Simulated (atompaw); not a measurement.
## Building the PAW (atompaw) potential for Pu (PBEsol, scalar-relativistic).

| Property | Result |
| --- | --- |
| Element | plutonium |
| Generator | atompaw 4.2.0.5 |
| Type | PAW |
| Functional | PBEsol |
| Relativity | scalar-relativistic |
| Frozen core | [Xe] 4f14 5d10 |
| Valence charge | 16 |
| Reference configuration | 5f6 6s2 6p6 6d0 7s2 7p0 |
| Partial waves | 6s (bound): rc 2.35 bohr; 7s (bound): rc 2.05 bohr; 6p (bound): rc 2.40 bohr; 7p (bound, empty): rc 3.00 bohr; 6d (bound, empty): rc 3.00 bohr; 6d channel at 1.5 Ry: rc 3.00 bohr; 5f (bound): rc 3.00 bohr; 5f channel at 0.45 Ry: rc 3.00 bohr |
| Local potential | troulliermartins scheme with l = 4 at 1 Ry, radius 2.20 bohr |
| Core correction | smooth core density matched at 1.70 bohr |
| Augmentation charge | sinc compensation charge, radius 2.70 bohr; PAW radius 3.00 bohr; waves and projectors: custom polynom2 7 10 vanderbiltortho |

All-electron outer shells of the reference configuration (PBEsol, scalar-relativistic, ld1.x):

```tsv
shell	level (eV)	outermost node (bohr)	outermost maximum (bohr)
5p	-222.92	0.39	0.67
5d	-105.93	0.41	0.76
6s	-49.08	0.75	1.29
6p	-22.41	0.85	1.56
7s	-3.88	1.69	3.47
5f	-2.00	0.42	0.99
6d	-1.34	1.03	2.48
7p	-0.93	2.18	5.11
```

What the tests gave:

```
Cutoffs needed                                           : 30 Ry and 55 Ry (the cutoffs (Ry, on a coarse ladder) from which the occupation-weighted sum of valence levels, in a spherical-Bessel basis at the reference potential, stays within 10 and 1 mRy of its value at 400 Ry)
Ghost test                                               : ghost state, extra bound levels that the all-electron valence spectrum of the same l lacks: s at -86.1 eV; a true bound ghost makes a file unfit for plane-wave use (spherical-Bessel basis up to 400 Ry, 20 bohr box)
Lowest eigenvalue of the overlap operator                : 0.26 (s channel)
Overlap eigenvalues printed by atompaw (projector basis) : 0.549, 0.809, 1.74, 4.36, 505, 1.16e+03, 3.71e+04, 8.06e+04
Share of each valence orbital outside the PAW sphere     : 6s 0 %, 7s 78 %, 6p 4 %, 7p 96 %, 6d 57 %, 5f 5 %
```

Generation and tests took about 16 s on one core of a shared server CPU.
